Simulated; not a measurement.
PBE against B3LYP (VWN5) for C2H4Ge2, multiplicity 1. Each level is taken at its own relaxed geometries (where no basis is named, def2-TZVP; DFT functionals carry a dispersion term only where D3 is named).

The structure compared is the lowest at B3LYP (VWN5) among those that both levels reach and that pass the checks made (modes over 15 cm⁻¹, clear bonding, no singlet with degenerate open orbitals and, where defined, T1 under 0.022 for singlets or 0.03 for open shells and <S²> within 0.1 of the pure value). Its geometry at B3LYP (VWN5):

```xyz
8

C     -1.4597    -0.0879     0.0230
Ge     2.7155     1.2666     0.6065
C      1.7574    -0.1489    -0.1774
Ge     0.2706     0.8063     0.4608
H     -1.5304    -0.1799    -1.0612
H     -2.3013     0.4837     0.4069
H     -1.4491    -1.0849     0.4643
H      1.9971    -1.0551    -0.7228
```
Charge 0, spin multiplicity 1.

| quantity | PBE | B3LYP (VWN5) | PBE − B3LYP (VWN5) |
|---|---|---|---|
| [GeH2]1[C]2=[C]1[GeH2]2 (C2v) above [CH3][Ge]1=[Ge]=[CH]1 (Cs) (kcal/mol) | 74.8 | 77.2 | -2.5 |
| [CH]1=[CH][GeH2][Ge]1 (C1) above [CH3][Ge]1=[Ge]=[CH]1 (Cs) (kcal/mol) | 5.9 | 5.2 | +0.7 |
| lost Ge–C; formed Ge–Ge, Ge–H, Ge–H (bonds: 1 C–C, 2 C–Ge, 2 C–H, 1 Ge–Ge, 4 Ge–H) (C2v) above [CH3][Ge]1=[Ge]=[CH]1 (Cs) (kcal/mol) | 9.1 | 10.4 | -1.3 |
| shortest C–Ge bond (Å) | 1.874 | 1.879 | -0.005 |
| longest C–Ge bond (Å) | 1.993 | 1.996 | -0.004 |
| mean C–H bond (Å) | 1.096 | 1.088 | +0.008 |
| mean Ge–Ge bond (Å) | 2.459 | 2.492 | -0.033 |
| highest mode (cm⁻¹) | 3099 | 3162 | -63 |
| harmonic zero-point energy (kcal/mol) | 30.79 | 31.51 | -0.72 |

From some starts the two end differently, for example:
- [H][Ge@SP3]1=[CH][Ge@H]1[CH]: PBE gives formed C–Ge (bonds: 4 C–Ge, 2 C–H, 1 Ge–Ge, 2 Ge–H) (C2h minimum); B3LYP (VWN5) gives [CH]1[C@@H]2[GeH][Ge@H]12 (C1 minimum, +20.2 kcal/mol above the structure compared).

Energy differences are electronic, without zero-point terms. The ab initio and DFT runs are restricted. Only some starts were tried; other isomers or loose complexes may lie lower. Modes are matched by rank, not by symmetry. 

B3LYP (VWN5) is itself an approximate functional, so these are differences between two approximations. Differences are taken before rounding.
The multiplicity was held at 1; other spin states were not compared, and one may lie lower.
Bonds are judged by distance (1.2 times the sum of covalent radii, 1.32 for bridging hydrogen, 1.5 where pieces are held stiffly; atoms across a flat four-ring of two O, N, S or halogen bridges, and doubly bridged s-block atoms, are not joined).
